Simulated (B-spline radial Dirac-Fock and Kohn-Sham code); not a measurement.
**Scattering functions of Nd**

System: the free neodymium atom in the configuration 1s2 2s2 2p6 3s2 3p6 3d10 4s2 4p6 4d10 4f5 5s2 5p6 6s1 (an excited configuration).

Model: Dirac-Fock densities. Program: an atomic code on a B-spline grid. f₀ is the Fourier transform of the spherical electron density, S the Waller-Hartree incoherent function, and s = sin θ/λ.

```csv
s (Å⁻¹),f₀,S
0,60.000,0.000
0.05,58.629,1.775
0.1,55.741,4.545
0.15,52.391,7.372
0.2,48.851,10.007
0.25,45.395,12.410
0.3,42.218,14.640
0.35,39.384,16.687
0.4,36.869,18.528
0.45,34.616,20.178
0.5,32.571,21.679
0.6,28.958,24.399
0.7,25.878,26.884
0.8,23.297,29.196
0.9,21.190,31.353
1,19.496,33.355
1.1,18.130,35.190
1.2,17.000,36.844
1.4,15.138,39.618
1.6,13.493,41.799
1.8,11.928,43.575
2,10.466,45.084
2.5,7.598,48.107
3,5.956,50.388
3.5,5.083,52.150
4,4.513,53.537
5,3.541,55.528
6,2.687,56.791
```

f₀ starts at the number of electrons, 60, and has fallen to half at s ≈ 0.57 Å⁻¹. The sum of ⟨r²⟩ over the electrons is 84.54 bohr². It fixes the forward electron scattering factor, f_e(0) = (a₀/3)Σ⟨r²⟩ = 14.912 Å.

Values without a named source are computed, but for edge energies of neutral atoms, which are taken from tables.
